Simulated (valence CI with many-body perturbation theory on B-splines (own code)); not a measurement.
**Forbidden lines of Rf98+**

Level of theory: configuration interaction combined with many-body perturbation theory (CI+MBPT): four valence electrons over a frozen Dirac-Fock core [He], radial functions for each j: 11 s, 11 p, 10 d, 8 f, 5 g, 2 h, with the one-electron correlation potential Σ1 (screened to all orders), the two-electron term Σ2, the three-electron term Σ3, Breit, model QED; selected single and double excitations, second order for the rest, scaled by the run's own slope (own B-spline code, finite nucleus).

No measured spectrum was set against this ion. As an estimate, large intervals hold to a few tenths of a per cent, small ones and those within an open d or f shell to about a per cent. Among the levels kept, up to 1200 cm⁻¹ of a level comes from second order outside the variational space, and about a tenth of that is noise between levels of different J, which matters for small intervals.

Lines 51 to 100 of 115 in falling wavelength, among levels below 294650 × 10³ cm⁻¹, chosen from the decays that carry over 1 % of a level's rate. Wavelengths and rates use the calculated energies. Electric multipoles are in the length gauge with retardation, E1 and E2 with the static RPA response of the core. M1 uses the relativistic operator with retardation. Weak lines are less certain than strong ones. Lines between different terms over intervals too small for the method are left out, as are lines whose strength nearly cancels. The highest levels of a list are the least certain.

Levels are named by their leading jj configuration (3d3/2^4 stands for four electrons in 3d with j = 3/2), which in mixed levels can hold well under half, so a name can repeat and another be missing. Letters in brackets count levels of one name in rising energy.

```tsv
λ vac (Å)	Upper	Lower	Type	A (s⁻¹)	Branch %
0.6319	(2s^2 2p3/2 3p3/2) J=0	(2s^2 2p3/2^2) J=2	E2	2.38e+13	18.6
0.6180	(2s 2p1/2 2p3/2 3d5/2) J=5	(2s 2p1/2 2p3/2^2) J=3	M2	1.32e+12	48.6
0.6180	(2s 2p1/2 2p3/2 3d5/2) J=5	(2s 2p1/2 2p3/2^2) J=3	E3	7.91e+10	2.9
0.6159	(2s^2 2p3/2 3d5/2) J=4	(2s^2 2p3/2^2) J=2	M2	1.32e+12	12.9
0.4699	(2s 2p1/2^2 4p3/2) J=2	(2s 2p1/2^2 2p3/2) J=2	E2	3.37e+12	1.7
0.4695	(2s^2 2p1/2 4p3/2) J=1	(2s^2 2p1/2 2p3/2) J=2	E2	2.46e+12	1.3
0.4695	(2s^2 2p1/2 4p3/2) J=2	(2s^2 2p1/2 2p3/2) J=2	E2	3.33e+12	1.7
0.4693	(2s^2 2p1/2 4p3/2) J=1	(2s^2 2p1/2 2p3/2) J=1	E2	2.39e+12	1.2
0.4661	(2s 2p1/2^2 4f7/2) J=3	(2s 2p1/2^2 2p3/2) J=1	E2	4.34e+13	3.2
0.4636	(2s 2p1/2^2 4f7/2) J=4	(2s 2p1/2^2 2p3/2) J=2	E2	5.50e+13	4.0
0.4631	(2s^2 2p1/2 4f7/2) J=4	(2s^2 2p1/2 2p3/2) J=2	E2	5.30e+13	3.9
0.4629	(2s^2 2p1/2 4f7/2) J=3	(2s^2 2p1/2 2p3/2) J=1	E2	4.64e+13	3.4
0.4607	(2s 2p1/2 2p3/2 3p3/2) J=3 [a]	(2s 2p1/2^2 2p3/2) J=2	E2	3.12e+12	2.1
0.4601	(2s 2p1/2 2p3/2 3p3/2) J=4	(2s 2p1/2^2 2p3/2) J=2	E2	1.05e+13	13.2
0.4600	(2s 2p1/2 2p3/2 3p3/2) J=2 [a]	(2s 2p1/2^2 2p3/2) J=2	E2	1.04e+13	1.2
0.4596	(2s^2 2p1/2 3p3/2) J=2	(2s^2 2p1/2^2) J=0	E2	1.20e+13	14.0
0.4596	(2s^2 2p1/2 3p3/2) J=1	(2s^2 2p1/2^2) J=0	M1	1.83e+12	2.4
0.4579	(2s^2 2p3/2 3p3/2) J=3	(2s^2 2p1/2 2p3/2) J=2	E2	5.85e+12	5.6
0.4579	(2s^2 2p3/2 3p3/2) J=3	(2s^2 2p1/2 2p3/2) J=2	M1	1.40e+12	1.3
0.4578	(2s^2 2p3/2 3p3/2) J=1	(2s^2 2p1/2 2p3/2) J=2	E2	1.33e+13	12.6
0.4577	(2s^2 2p3/2 3p3/2) J=3	(2s^2 2p1/2 2p3/2) J=1	E2	8.46e+12	8.1
0.4576	(2s^2 2p3/2 3p3/2) J=1	(2s^2 2p1/2 2p3/2) J=1	E2	1.51e+12	1.4
0.4576	(2s^2 2p3/2 3p3/2) J=1	(2s^2 2p1/2 2p3/2) J=1	M1	1.18e+12	1.1
0.4570	(2s^2 2p3/2 3p3/2) J=2	(2s^2 2p1/2 2p3/2) J=2	E2	1.07e+13	9.8
0.4568	(2s^2 2p3/2 3p3/2) J=2	(2s^2 2p1/2 2p3/2) J=1	E2	4.61e+12	4.2
0.4565	(2s^2 2p3/2 3d5/2) J=4	(2s 2p1/2^2 2p3/2) J=2	E2	1.43e+12	14.0
0.4562	(2s^2 2p3/2 3p3/2) J=0	(2s^2 2p1/2 2p3/2) J=2	E2	1.51e+13	11.8
0.4560	(2s^2 2p3/2 3p3/2) J=0	(2s^2 2p1/2 2p3/2) J=1	M1	1.40e+12	1.1
0.4501	(2s 2p1/2 2p3/2 3d5/2) J=5	(2s 2p1/2^2 2p3/2) J=2	E3	3.45e+11	12.7
0.4497	(2p1/2^2 2p3/2 3d3/2) J=2	(2s 2p1/2^2 2p3/2) J=1	E2	3.67e+13	2.8
0.4496	(2s 2p1/2 2p3/2 3d3/2) J=2 [a]	(2s^2 2p1/2 2p3/2) J=1	E2	3.56e+13	1.4
0.4496	(2s 2p1/2 2p3/2 3d3/2) J=0 [a]	(2s^2 2p1/2 2p3/2) J=2	E2	6.98e+12	1.1
0.4495	(2p1/2^2 2p3/2 3d3/2) J=3	(2s 2p1/2^2 2p3/2) J=1	E2	6.52e+13	7.3
0.4495	(2s 2p1/2 2p3/2 3d3/2) J=3 [a]	(2s^2 2p1/2 2p3/2) J=1	E2	6.00e+13	2.8
0.4494	(2s 2p1/2^2 3d3/2) J=2	(2s^2 2p1/2^2) J=0	E2	8.67e+13	7.2
0.4492	(2s 2p1/2 2p3/2 3d3/2) J=4	(2s^2 2p1/2 2p3/2) J=2	E2	8.50e+13	20.8
0.4478	(2s^2 2p3/2 3d5/2) J=4	(2s^2 2p1/2 2p3/2) J=2	M2	8.39e+11	8.2
0.4478	(2s^2 2p3/2 3d5/2) J=4	(2s^2 2p1/2 2p3/2) J=2	E3	1.43e+11	1.4
0.4476	(2s^2 2p3/2 3d5/2) J=4	(2s^2 2p1/2 2p3/2) J=1	E3	2.56e+11	2.5
0.4473	(2p1/2^2 2p3/2 3d3/2) J=2	(2s 2p1/2^2 2p3/2) J=2	E2	7.91e+13	6.0
0.4471	(2p1/2^2 2p3/2 3d3/2) J=3	(2s 2p1/2^2 2p3/2) J=2	E2	5.02e+13	5.6
0.4471	(2s 2p1/2 2p3/2 3d3/2) J=2 [c]	(2s^2 2p1/2 2p3/2) J=2	E2	3.09e+13	1.9
0.4471	(2s 2p1/2 2p3/2 3d3/2) J=3 [c]	(2s^2 2p1/2 2p3/2) J=2	E2	3.27e+13	3.0
0.4470	(2p1/2^2 2p3/2 3d3/2) J=1	(2s 2p1/2^2 2p3/2) J=2	E2	1.05e+14	4.5
0.4469	(2s 2p1/2 2p3/2 3d3/2) J=2 [c]	(2s^2 2p1/2 2p3/2) J=1	E2	3.55e+13	2.1
0.4469	(2s 2p1/2 2p3/2 3d3/2) J=3 [c]	(2s^2 2p1/2 2p3/2) J=1	E2	1.19e+13	1.1
0.4468	(2p1/2^2 2p3/2 3d3/2) J=0	(2s 2p1/2^2 2p3/2) J=2	E2	1.16e+14	19.8
0.4466	(2s 2p1/2 2p3/2 3d3/2) J=1 [c]	(2s^2 2p1/2 2p3/2) J=1	E2	7.10e+13	2.1
0.4423	(2s 2p1/2 2p3/2 3d5/2) J=4 [a]	(2s^2 2p1/2 2p3/2) J=2	E2	4.37e+12	3.2
0.4417	(2p1/2^2 2p3/2 3d5/2) J=2	(2s 2p1/2^2 2p3/2) J=1	E2	7.88e+13	1.6
```

Timing: the calculation behind this took 1.7 min (wall time) on one thread of AMD EPYC 7R43 (Zen 3). The host was shared, so the time is rough.
